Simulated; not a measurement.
# Worked example: GeH2F2 + C3H5 → GeH2F + C3H5F

Gas-phase species: GeH2F2 (difluorogermane) `[F][GeH2][F]`, singlet; C3H5 `[CH2]C=C`, doublet; GeH2F `[F][GeH2]`, doublet; C3H5F (allyl fluoride) `C=CCF`, singlet. A radical takes F: the energy is the difference in strength between the Ge–F bond broken and the C–F bond made.

Shapes, held fixed at every level: PBE0-D4/def2-TZVP. Flexible molecules stand in one conformer, not always the lowest. Programs: an electronic-structure code. Electronic energies: no zero-point or thermal term.

At B2PLYP/def2-TZVPP; 1 Eh = 2625.50 kJ/mol:

```
species   energy (Eh)
 GeH2F2  -2277.581784
   C3H5   -117.188320
  GeH2F  -2177.653513
  C3H5F   -217.063102
```

**Question.** Work out ΔE of the reaction at this level.

**Answer.** 
1. Products less reactants: (-2177.653513) + (-217.063102) − [(-2277.581784) + (-117.188320)] = 0.053489 Eh = +140.4 kJ/mol.

Other levels give +127.1 (PBE-D4/def2-TZVPP) to +174.6 kJ/mol (HF/def2-TZVPP). No measured value is set beside it here. Spin contamination: C3H5 (⟨S²⟩ up to 0.95). Open shells run unrestricted. Relativity is left out for Ge. Outer-core shells of Ge are correlated, in sets that cover them unevenly.

Timing: 32 timed runs behind this (inputs of 4 to 9 atoms) took 1.4 to 72 s of wall time each (median 3.5 s), on 1 to 2 threads of AMD EPYC 9R45 (Zen 5), where recorded. Some hosts were shared, and the program was a development build.
